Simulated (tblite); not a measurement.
Compound: C6H15NSi2.
SMILES with atom numbers: `[SiH3:1][CH2:2][C@@:3]1([N:4]2[CH2:5][CH2:6]2)[CH2:7][CH2:8][SiH2:9]1` (hydrogens: H10, H11, H12 on Si1; H13, H14 on C2; H15, H16 on C5; H17, H18 on C6; H19, H20 on C7; H21, H22 on C8; H23, H24 on Si9)

Structure used (GFN2-xTB), in Å, numbered top down from 1:
```
atom  x, y, z in Å
Si1    2.172   -1.546    0.526
C2     0.617   -0.656    1.170
C3    -0.068    0.317    0.207
N4    -0.848   -0.248   -0.874
C5    -1.874   -1.236   -0.673
C6    -0.646   -1.544   -1.441
C7    -0.996    1.347    0.898
C8    -0.700    2.582    0.029
Si9    0.869    1.753   -0.670
H10    2.505   -1.084   -0.824
H11    3.300   -1.266    1.419
H12    1.953   -2.999    0.508
H13    0.912   -0.069    2.043
H14   -0.114   -1.383    1.538
H15   -2.805   -1.053   -1.196
H16   -1.997   -1.692    0.304
H17    0.072   -2.225   -0.997
H18   -0.687   -1.587   -2.522
H19   -0.686    1.515    1.929
H20   -2.044    1.043    0.899
H21   -1.475    2.739   -0.717
H22   -0.596    3.502    0.598
H23    1.010    1.620   -2.114
H24    2.114    2.192   -0.032
```

Calculated harmonic vibrations of the isolated species, GFN2-xTB (tblite), most abundant isotopes, no scaling. The method is semi-empirical: single wavenumbers can be off by several per cent or more. Modes of hydrogen on silicon can be 10 to 20 % off. One conformer, not necessarily the lowest.

Harmonic wavenumbers (cm⁻¹): 57.0, 78.8, 96.9, 122.9, 141.0, 170.5, 233.4, 274.9, 302.4, 356.2, 429.1, 457.1, 475.9, 511.4, 541.7, 585.0, 606.5, 641.3, 710.1, 739.3, 757.4, 762.9, 784.2, 794.1, 806.0, 815.0, 822.9, 833.8, 930.6, 960.4, 990.0, 1024.5, 1036.1, 1050.6, 1072.1, 1073.7, 1097.7, 1116.8, 1130.6, 1163.0, 1182.2, 1203.7, 1227.3, 1261.9, 1293.5, 1363.3, 1443.2, 1465.4, 1477.3, 1489.8, 1494.4, 2209.7, 2236.1, 2246.5, 2253.2, 2316.0, 2924.3, 2965.8, 2970.1, 2990.4, 3008.6, 3010.3, 3020.4, 3026.6, 3046.2, 3052.8.

A = 1427, B = 1020, C = 768.5 MHz; mass 157.074 u (most abundant isotopes); point group C1, symmetry number 1.

Q: What is the zero-point energy?

A: Half the sum of the wavenumbers: 41366 cm⁻¹ = 494.85 kJ/mol.

Q: Give the ideal-gas entropy at 200 K and 1 bar in the rigid-rotor, harmonic-oscillator model (classical rotation).

A: Translation 163.62, rotation 120.71, vibration 90.60: S = 374.9 J/(mol K).

Q: And Cp and H(200 K) − H(0)?

A: Cp = 139.77 J/(mol K), of which vibrations give 106.51 (their classical limit is 66 R = 548.8); H(200 K) − H(0) = 16.87 kJ/mol without the zero-point energy, 10.22 from vibrations.

Q: Which modes carry the vibrational entropy at 200 K?

A: 57.0 cm⁻¹: 15.78; 78.8 cm⁻¹: 13.14; 96.9 cm⁻¹: 11.48; 122.9 cm⁻¹: 9.60; 141.0 cm⁻¹: 8.54; 170.5 cm⁻¹: 7.12 J/(mol K); the other 60 give 24.93 together.

Q: What must be added to the electronic energy to get the Gibbs energy at 200 K and 1 bar?

A: ZPE + [H(200 K) − H(0)] − T·S = 494.85 + 16.87 − 74.99 = 436.73 kJ/mol.

Hindered rotation and anharmonicity are outside this model. Other conformers, if any are populated, would add a mixing term that is left out. The structure is chiral; the term R ln 2 for an equal mix with its mirror image is left out.

Time and hardware: the GFN2-xTB harmonic vibrations run behind this (24 atoms in its input) took 2.2 s on one thread of Arm Neoverse N1. The host was shared with other jobs.
